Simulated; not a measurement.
V4+, 19 electrons, occupied as [Ar] 3d1.

Calculated with a radial shooting solver on a logarithmic mesh with Libxc functionals: non-relativistic Kohn-Sham, BLYP, spin-unpolarised, spherical densities, point nucleus.

Energy parts (eV):
part                      energy
total                 -25586.693
kinetic                25567.313
electron-nucleus      -59597.263
Hartree                 9629.199
exchange-correlation   -1185.942

Orbitals (lengths in bohr, moments of r in powers of bohr):
orbital  occ.  eigenvalue (eV)      <r>
1s          2        -5383.511  0.06705
2s          2        -652.3462   0.3111
2p          6        -559.2883   0.2751
3s          2        -121.8963   0.9290
3p          6         -96.0967   0.9710
3d          1         -55.4139    1.081
4s          0         -39.4228    2.319
4p          0         -32.7387    2.544

The highest occupied level is 3d at -55.414 eV. Virial ratio -V/T = 2.00076. The electron density at the nucleus is 8188 e/bohr^3. Summed over all electrons, <r^2> = 10.81 bohr^2, which gives a Langevin (diamagnetic) susceptibility term of -8.56 x 10^-6 cm^3/mol. For comparison, the ionisation energy in NIST's Atomic Spectra Database is 65.282 eV (measured). In exact Kohn-Sham theory the highest level is minus the ionisation energy, but local and semilocal functionals leave it too shallow, through self-interaction and a potential that decays too fast; potentials with the right tail come closer.

Beside tabulated values, note that spin-unpolarised runs miss the spin-polarisation part of the exchange energy of open shells.

Run time: the calculation behind this took 0.1 s of wall time on one thread (processor not recorded).
